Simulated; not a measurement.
One composition, many first guesses: H8Si4, drawn as [SiH2]1[SiH2][SiH2][SiH2]1. Multiplicity 1 throughout.

Start A:

```xyz
12

Si     1.5789     0.0000     0.0000
Si     0.0000    -1.5789     0.0000
Si    -1.5789     0.0000     0.0000
Si     0.0000     1.5789     0.0000
H      2.6185     1.0396     0.0000
H      2.6185    -1.0396     0.0000
H      1.0396    -2.6185     0.0000
H     -1.0396    -2.6185     0.0000
H     -2.6185    -1.0396     0.0000
H     -2.6185     1.0396     0.0000
H     -1.0396     2.6185     0.0000
H      1.0396     2.6185     0.0000
```
Charge 0, spin multiplicity 1.

The numbers are results of PBE0/def2-TZVP, restricted, not measurements.

|  | start | first stationary point | final structure | point group | ΔE (kcal/mol) |
|---|---|---|---|---|---|
| A | flat 2D drawing taken as the geometry | saddle of order 5 (D4h; mode on H; against the end: Si–Si 2.48 against 2.35 Å; sorted bond angles differing by up to 57°; Si–Si–Si–Si torsions 0° against 27°) | same bonds | D2d | 0.0 |
| B | force-field geometry of the drawing | first-order saddle (D4h; mode on H; against the end: another conformation, Si–Si–Si–Si torsions 0° against 27°) | same bonds | D2d | 0.0 |
| C | unrefined distance-geometry conformer 1 | minimum | same bonds | D2d | 0.0 |
| D | flat 2D drawing with 0.05 A of noise | minimum | same bonds | D2d | 0.0 |
| E | unrefined distance-geometry conformer 3 | minimum | same bonds | D2d | 0.0 |

A symmetric start tends to keep its symmetry and may stop on a saddle point; such points were followed down their imaginary modes. ΔE is the electronic energy of the final structure above the lowest one found. Bonds are judged by distance (1.2 times the sum of covalent radii, 1.32 for bridging hydrogen, 1.5 where pieces are held stiffly; atoms across a flat four-ring of two O, N, S or halogen bridges, and doubly bridged s-block atoms, are not joined). A few starts can't show that the lowest structure is among them. Ring puckers were sampled by these starts alone.
